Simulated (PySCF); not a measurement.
## Dipole moment and polarisability of Hf(C5H4Me)F3

Compound: Hf(C5H4Me)F3, C6H7F3Hf (singlet state).
Structure used (PBE0-D3(BJ)/def2-SVP), in Å, numbered top down from 1:
```xyz
17
C6H7F3Hf angstrom
Hf    -0.2483   -0.5014   -1.5536
C      0.3336    0.5331    0.6699
C      1.2169    1.7400    0.7064
C     -1.0835    0.5221    0.5768
C     -1.5267   -0.8246    0.5745
C     -0.3852   -1.6578    0.6671
C      0.7579   -0.8228    0.7219
H      2.1872    1.5419    0.2284
H      1.4141    2.0419    1.7477
H      0.7512    2.5954    0.1963
H     -1.7198    1.4037    0.4984
H     -2.5605   -1.1617    0.4941
H     -0.3880   -2.7478    0.6697
H      1.7945   -1.1570    0.7728
F      1.5743   -0.4914   -2.1669
F     -1.0728    1.0241   -2.3851
F     -1.0735   -2.0384   -2.3581
```

Level: B3LYP/def2-SVPD (PySCF), static field, nuclei fixed, core orbitals frozen in the response. The polarisability tensor in these axes (au):

```
x    97.38   5.90   2.40
y     5.90 101.42   3.14
z     2.40   3.14  93.56
```

Task: Give the principal values, the mean and the anisotropy Δα = √{½[(α1 − α2)² + (α2 − α3)² + (α1 − α3)²]}.

Result: Principal values 92.37, 93.18 and 106.81 au; mean 97.46 au = 14.44 Å³ = 16.07 × 10⁻⁴⁰ C²·m²/J; Δα = 14.06 au (14 % of the mean).

Task: What is the dipole moment, and where does it point?

Result: (0.08, 0.46, 3.62) D, 3.65 D in size, pointing from the negative to the positive side. Measured along this direction, the outermost atoms are F17 at the negative end and H9 at the positive end.

Task: What would n − 1 = 2πNα be for an ideal gas of these molecules at 273.15 K and 1 atm, electronic part alone?

Result: N = p/kT = 2.6868 × 10¹⁹ cm⁻³, so n − 1 = 2π × N × 14.44 × 10⁻²⁴ cm³ = 2438 × 10⁻⁶ at long wavelengths, for an ideal gas.

Task: Molar refractivity from α?

Result: Lorentz–Lorenz: R = (4π/3)N_A α = 2.5225 cm³/(mol·Å³) × 14.44 Å³ = 36.4 cm³/mol, in the limit of long wavelengths.

Task: In TDDFT the mean static polarisability is Σ f/ω² over all singlet excitations (ω in hartree). How much of it do the 10 lowest give? Their energies (eV) and oscillator strengths: 5.44, 0.0033; 5.54, 0.0175; 5.72, 0.0010; 5.87, 0.0181; 5.94, 0.1043; 6.03, 0.0490; 6.37, 0.0012; 6.62, 0.0003; 6.92, 0.0125; 7.13, 0.0053.

Result: They add up to 4.40 au, 4.5 % of the 97.46 au; the largest single term is 2.19 au, from the state at 5.94 eV. Terms in order: 0.08, 0.42, 0.02, 0.39, 2.19, 1.00, 0.02, 0.01, 0.19, 0.08 au. Higher excitations give the rest. The strengths listed sum to 0.213.

Task: Find the Langevin capture rate constant for H3+ (3.023 u) meeting this molecule (315.997 u), k = 2.342 × 10⁻⁹ cm³/s × √(α in Å³ / reduced mass in u).

Result: The reduced mass is 2.99 u, so k = 5.14 × 10⁻⁹ cm³/s. The formula leaves out the permanent dipole, which adds to the capture rate.

Task: Rayleigh depolarisation ratio (linearly polarised light, static tensor)?

Result: ρ = 3Δα²/(45ᾱ² + 4Δα²) = 592.7/(427400 + 790.2) = 0.00138.

Isolated species at its PBE0-D3(BJ)/def2-SVP geometry, gas phase. Atoms past krypton carry effective core potentials; spin–orbit coupling is left out.

The TDDFT B3LYP/def2-SVPD run behind this (17 atoms in its input) needed 4 min on one thread of Intel Xeon at 2.5 GHz, with a peak memory of 1.4 GiB. The host was shared with other jobs.
